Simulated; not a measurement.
Effect of the nuclear size on neutral meitnerium, [Rn] 5f14 6d7 7s2. Method: Dirac Kohn-Sham, exchange-only LDA, spin-unpolarised, spherical densities, finite nucleus; open shells fill j = l - 1/2 first; Fermi nuclear charge, rms radius 6.02 fm; computed with a radial shooting solver on a logarithmic mesh with Libxc functionals. The rms radius is varied about that value; shifts are against it.

rms radius (fm)	total energy shift (eV)	density at nucleus (e/bohr^3)	1s1/2 shift (meV)	2s1/2 shift (meV)	6s1/2 shift (meV)	6p1/2 shift (meV)	7s1/2 shift (meV)	6d5/2 shift (meV)	7p1/2 (empty) shift (meV)
5.2371	-483	3.001e+07	-175000	-35900	-163	-16.2	-14.7	6.54	1.14
5.7728	-153	2.76e+07	-55500	-11400	-51.6	-5.16	-4.65	2.08	0.362
6.0196	0	2.662e+07	0.000	0.000	0.000	0.000	0.000	0.000	0.000
6.5433	328	2.477e+07	119000	24400	110	11.1	9.93	-4.45	-0.774
7.2235	761	2.274e+07	275000	56400	255	25.8	23.0	-10.3	-1.79

Slopes of the eigenvalues against <r^2> in GHz/fm^2, as finite differences over the two radii next to the reference (eigenvalue slopes, not the field-shift constants of lines): 1s1/2 4440000, 2s1/2 911000, 6s1/2 4130, 6p1/2 415, 7s1/2 371, 6d5/2 -166, 7p1/2 (empty) -29.0.

Run times: 5 timed runs behind this needed 0.24 s of wall time each, on one thread (processor not recorded).
